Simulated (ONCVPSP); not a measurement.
# Transferability test, ONCV potential for radium (Ra)

```json
{
  "Element": "radium (Ra)",
  "Generator": "ONCVPSP 4.0.1",
  "Type": "optimised norm-conserving Vanderbilt (ONCV)",
  "Functional": "PBEsol",
  "Relativity": "scalar-relativistic",
  "Frozen core": "[Xe] 4f14 5d10",
  "Valence charge": "10",
  "Reference configuration": "6s2 6p6 7s2",
  "Partial waves": "6s+7s: rc 2.55 bohr, ncon 4, nbas 8, qcut 4.3 1/bohr, 2 projectors; 6p: rc 2.25 bohr, ncon 4, nbas 7, qcut 4.1 1/bohr, 2 projectors, debl 2.9 Ha; d scattering state at 0.35 Ha: rc 2.45 bohr, ncon 4, nbas 7, qcut 3.3 1/bohr, 2 projectors, debl 0.9 Ha",
  "Local potential": "polynomial inside 1.65 bohr (lpopt 5, dvloc0 -1 Ha)",
  "Core correction": "Teter function, fcfact 6, rcfact 1.75"
}
```

In the d channel the program set the typed energies aside and used 0.050, 0.950 Ha.

Energies are relative to the spin-unpolarised reference configuration 6s2 6p6 7s2; without spin polarisation the order of configurations can differ from experiment.

(1) Give the all-electron excitation energy and the error of the potential for: 6s2 6p6 7s1; 6s2 6p6 7s0; 6s2 6p6 7s1.5; 6s2 6p6 6d1 7s1.

Note: ghosts flagged at negative energy: s at -23.8 eV; GHOST(+) flagged for p at 97.4 eV. A true bound ghost makes a file unfit for plane-wave use.

## Answers

(1)

| valence configuration | charge | ΔE all-electron (eV) | error AE − PS (meV) |
| --- | --- | --- | --- |
| 6s2 6p6 7s1 | +1 | 5.472 | -7.2 |
| 6s2 6p6 7s0 | +2 | 15.547 | -85 |
| 6s2 6p6 7s1.5 | +0.5 | 2.184 | -1.1 |
| 6s2 6p6 6d1 7s1 | 0 | 1.993 | -12 |

Timing: the ONCVPSP run behind this needed 4.2 s of wall time on one thread (processor not recorded).
